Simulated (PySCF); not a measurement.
Telling isomers of C$_{7}$H$_{13}$NSi apart by NMR

PySCF calculation with GFN2-xTB structure and shielding tensors at PBE0/pcSseg-1 (GIAO); a single conformation, no solvent model, relativity neglected, one averaged value for each set of equivalent atoms.

Shifts are taken against calculated references (same method and geometry level): TMS for 1H (σref 31.72), 13C (σref 186.93). Where no couplings were computed, multiplicities follow the n + 1 count of equivalent neighbours, and m marks all less simple cases (inequivalent or close neighbours, rings, F or P nearby). Shifts are as computed. Against solution values, carbons near 30 ppm lie about +3 ppm off and those near 130 ppm about +5 ppm. Of 1309 compounds with measured shifts, 239 miss one by over three times the rms of a fit or turn the order of signals round; such compounds aren't used in these exercises. OH and NH positions are gas-phase values without hydrogen bonding to other molecules.

(1) Tabulate the signals of `CC#C[Si]1(N(C)C)CC1`, `C=C([SiH2]/N=C\C)C1CC1`, `C=C1CC/C1=C/C[SiH2]N`, `C=C1CC/C1=C\C[SiH2]N` and their relative energies.

(2) What is the quickest way to tell C=C([SiH2]/N=C\C)C1CC1 from C=C1CC/C1=C\C[SiH2]N?

(3) What is the quickest way to tell CC#C[Si]1(N(C)C)CC1 from C=C([SiH2]/N=C\C)C1CC1?

(4) What is the quickest way to tell C=C1CC/C1=C/C[SiH2]N from C=C1CC/C1=C\C[SiH2]N?

Answers

(1) 
```json
{"SMILES": "CC#C[Si]1(N(C)C)CC1", "carbon types": "2×C 2×CH2 3×CH3", "δC": "113.3, 81.5, 44.1, 6.0, 5.1", "δH": "2.73 (s, 6H), 2.05 (s, 3H), 0.86 (m, 2H), 0.56 (m, 2H)", "E rel. (kcal/mol)": "22.6"}
{"SMILES": "C=C([SiH2]/N=C\\C)C1CC1", "carbon types": "1×C 2×CH 3×CH2 1×CH3", "δC": "180.9, 154.6, 132.5, 29.4, 24.8, 8.3", "δH": "8.91 (q, 1H), 6.28 (br s, 1H), 5.27 (s, 2H), 5.21 (br s, 1H), 2.05 (d, 3H), 1.70 (m, 1H), 0.78 (m, 2H), 0.64 (m, 2H)", "E rel. (kcal/mol)": "13.8"}
{"SMILES": "C=C1CC/C1=C/C[SiH2]N", "carbon types": "2×C 1×CH 4×CH2", "δC": "155.4, 142.4, 132.9, 114.9, 28.2, 28.0, 20.9", "δH": "5.91 (t, 1H), 5.89 (br s, 1H), 5.29 (br s, 1H), 4.93 (t, 2H), 2.66 (m, 2H), 2.63 (m, 2H), 2.07 (m, 2H), 0.14 (br s, 2H)", "E rel. (kcal/mol)": "0.6"}
{"SMILES": "C=C1CC/C1=C\\C[SiH2]N", "carbon types": "2×C 1×CH 4×CH2", "δC": "154.9, 145.2, 125.2, 107.3, 28.0, 26.8, 19.0", "δH": "6.17 (t, 1H), 5.49 (br s, 1H), 4.99 (br s, 1H), 4.81 (t, 2H), 2.76 (m, 2H), 2.64 (m, 2H), 1.80 (m, 2H), 0.09 (br s, 2H)", "E rel. (kcal/mol)": "0.0"}
```

Energies are electronic energies at PBE0/pcSseg-1 on these geometries, without zero-point or thermal terms, each for the one conformer computed, which needn't be the lowest.

(2) Count the carbon signals: 6 against 7. The first has a methyl carbon (CH3) at 29.4 ppm, the second an alkene CH at 125.2 ppm. Their most deshielded carbons lie at 180.9 and 154.9 ppm. In the proton spectra the most deshielded non-exchanging signals are 8.91 (q, 1H) and 6.17 (t, 1H).

(3) Count the carbon signals: 5 against 6. The first has an alkyne carbon (C) at 81.5 ppm, the second a C=N carbon (CH) at 180.9 ppm. Their most deshielded carbons lie at 113.3 and 180.9 ppm. In the proton spectra the most deshielded non-exchanging signals are 2.73 (s, 6H) and 8.91 (q, 1H).

(4) Both give the same number of carbon signals, with the same numbers of each carbon type, so the positions decide. The first has an alkene CH at 132.9 ppm, the second an alkene CH at 125.2 ppm. Their most deshielded carbons lie at 155.4 and 154.9 ppm.

Time and hardware: 4 timed runs behind this (PBE0/pcSseg-1 NMR shielding; inputs of 22 atoms) took 2 to 2.5 min of wall time each, on one thread of Intel Xeon at 2.5 GHz. The hosts were shared with other jobs, which can slow a run.
